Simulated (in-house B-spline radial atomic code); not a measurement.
Ionisation energies along the 17-electron series, configuration [Ne] 3s2 3p5, as differences of self-consistent energies. Dirac energy differences include first-order Breit, QED and recoil terms. NIST's values go from ground level to ground level; the uncertainty of those that are theory runs from under 0.1 % in few-electron ions to several per cent in heavy many-electron ones. Computed with a B-spline radial code for spherical atoms: Dirac-Hartree-Fock, average of the configuration, finite nuclei.

| ion | configuration after | ionisation energy (eV) | IE/(q+1)² (eV) | Breit and QED recoil part (eV) | tabulated value (eV) | tabulated kind | computed minus tabulated (eV) |
| --- | --- | --- | --- | --- | --- | --- | --- |
| Lu54+ | [Ne] 3s2 3p4 | 5382.6 | 1.7794 | -6.6038 | 5282 | tabulated theory | 101 |
| Hf55+ | [Ne] 3s2 3p4 | 5574.2 | 1.7775 | -6.9605 | 5468 | tabulated theory | 106 |
| Ta56+ | [Ne] 3s2 3p4 | 5769.5 | 1.7758 | -7.3313 | 5655 | tabulated theory | 115 |
| W57+ | [Ne] 3s2 3p4 | ? | ? | ? | ? | semi-empirical | ? |
| Re58+ | [Ne] 3s2 3p4 | 6171.2 | 1.7728 | -8.1161 | 6042 | tabulated theory | 129 |
| Os59+ | [Ne] 3s2 3p4 | ? | ? | ? | ? | tabulated theory | ? |
| Ir60+ | [Ne] 3s2 3p4 | 6588.0 | 1.7705 | -8.9616 | 6441 | tabulated theory | 147 |
| Pt61+ | [Ne] 3s2 3p4 | 6802.1 | 1.7695 | -9.4083 | 6646 | tabulated theory | 156 |
| Au62+ | [Ne] 3s2 3p4 | ? | ? | ? | ? | tabulated theory | ? |
| Hg63+ | [Ne] 3s2 3p4 | 7241.9 | 1.768 | -10.352 | 7066 | tabulated theory | 176 |
| Tl64+ | [Ne] 3s2 3p4 | 7467.7 | 1.7675 | -10.849 | 7281 | tabulated theory | 187 |
| Pb65+ | [Ne] 3s2 3p4 | 7697.4 | 1.7671 | -11.365 | 7500 | tabulated theory | 197 |
| Bi66+ | [Ne] 3s2 3p4 | 7931.1 | 1.7668 | -11.9 | 7720 | tabulated theory | 211 |
| Po67+ | [Ne] 3s2 3p4 | 8168.9 | 1.7666 | -12.453 | 7950 | tabulated theory | 219 |

Problem. Fill in the row of W57+.

Solution. ionisation energy (eV): 5968.5; IE/(q+1)² (eV): 1.7742; Breit and QED recoil part (eV): -7.7163; tabulated value (eV): 5840; computed minus tabulated (eV): 128.

Problem. Fill in the row of Os59+.

Solution. ionisation energy (eV): 6377.7; IE/(q+1)² (eV): 1.7716; Breit and QED recoil part (eV): -8.531; tabulated value (eV): 6240; computed minus tabulated (eV): 138.

Problem. Fill in the row of Au62+.

Solution. ionisation energy (eV): 7020.0; IE/(q+1)² (eV): 1.7687; Breit and QED recoil part (eV): -9.8715; tabulated value (eV): 6854; computed minus tabulated (eV): 166.

Where a p, d or f electron is removed, the computed value is a mean over both j, so part of the spin-orbit splitting enters the gap to the tabulated one, beside averaging over terms, missing correlation and the tabulated value's own uncertainty.

Time and hardware: 28 timed runs behind this took 0.24 to 0.76 s of wall time each (median 0.43 s), on one thread (processor not recorded).
